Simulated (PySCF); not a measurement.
C₅H₈Si, SMILES C([C@H]1[C@@H]([SiH3])C1)#C. Atoms are numbered in the order given.

```xyz
14

C      2.1325     1.4372     0.3404
C      1.5417     0.3842     0.4163
C      0.8074    -0.8648     0.5088
C      0.2797    -1.5285    -0.7364
C     -0.6871    -0.8816     0.2222
Si    -1.5896     0.6966    -0.2399
H      2.6607     2.3718     0.2714
H      1.1529    -1.5291     1.3080
H      0.3199    -2.6207    -0.7768
H      0.4757    -1.0282    -1.6897
H     -1.2552    -1.5724     0.8560
H     -0.8951     1.3688    -1.3741
H     -1.6712     1.6288     0.9217
H     -2.9791     0.3497    -0.6654
```
Charge 0, spin multiplicity 1.

Geometry: ωB97X-D3(BJ)/def2-SVP. The structure was generated by enumeration; whether it is a known compound was not checked.

These are PySCF with PBE/def2-TZVP values and carry that method's errors.

Atomic charges (e):

```json
[
 {"atom": "C1", "meta-Löwdin": "-0.23", "Mulliken": "-0.14", "IAO": "-0.25", "Löwdin": "-0.10"},
 {"atom": "C2", "meta-Löwdin": "-0.04", "Mulliken": "-0.03", "IAO": "(withheld)", "Löwdin": "-0.10"},
 {"atom": "C3", "meta-Löwdin": "-0.10", "Mulliken": "-0.16", "IAO": "(withheld)", "Löwdin": "-0.21"},
 {"atom": "C4", "meta-Löwdin": "-0.22", "Mulliken": "-0.21", "IAO": "(withheld)", "Löwdin": "-0.19"},
 {"atom": "C5", "meta-Löwdin": "-0.32", "Mulliken": "-0.14", "IAO": "-0.41", "Löwdin": "-0.31"},
 {"atom": "Si6", "meta-Löwdin": "0.44", "Mulliken": "0.13", "IAO": "0.57", "Löwdin": "0.27"},
 {"atom": "H7", "meta-Löwdin": "0.17", "Mulliken": "0.16", "IAO": "(withheld)", "Löwdin": "0.13"},
 {"atom": "H8", "meta-Löwdin": "0.14", "Mulliken": "0.12", "IAO": "0.17", "Löwdin": "0.16"},
 {"atom": "H9", "meta-Löwdin": "0.13", "Mulliken": "0.12", "IAO": "0.16", "Löwdin": "0.14"},
 {"atom": "H10", "meta-Löwdin": "0.13", "Mulliken": "0.13", "IAO": "0.16", "Löwdin": "0.14"},
 {"atom": "H11", "meta-Löwdin": "0.13", "Mulliken": "0.11", "IAO": "(withheld)", "Löwdin": "0.15"},
 {"atom": "H12", "meta-Löwdin": "-0.08", "Mulliken": "-0.02", "IAO": "-0.10", "Löwdin": "-0.02"},
 {"atom": "H13", "meta-Löwdin": "-0.08", "Mulliken": "-0.02", "IAO": "-0.11", "Löwdin": "-0.03"},
 {"atom": "H14", "meta-Löwdin": "-0.08", "Mulliken": "-0.03", "IAO": "-0.11", "Löwdin": "-0.03"}
]
```

Complete the blanks. (An estimate is asked for; the answer gives what the named calculation found.)


- C2, IAO: -0.03
- C3, IAO: -0.14
- C4, IAO: -0.27
- H7, IAO: 0.20
- H11, IAO: 0.16

Computed Mayer and Wiberg (Löwdin basis) orders of the bonds:
```tsv
bond	Mayer	Wiberg
C1–C2	2.61	2.92
C2–C3	1.25	1.27
C3–C4	0.92	1.19
C3–C5	0.89	1.14
C4–C5	0.97	1.24
C5–Si6	1.01	1.13
C1–H7	1.00	0.92
C3–H8	0.96	0.79
C4–H9	0.94	0.86
C4–H10	0.96	0.86
C5–H11	0.92	0.81
Si6–H12	0.94	0.94
Si6–H13	0.95	0.95
Si6–H14	0.95	0.95
```
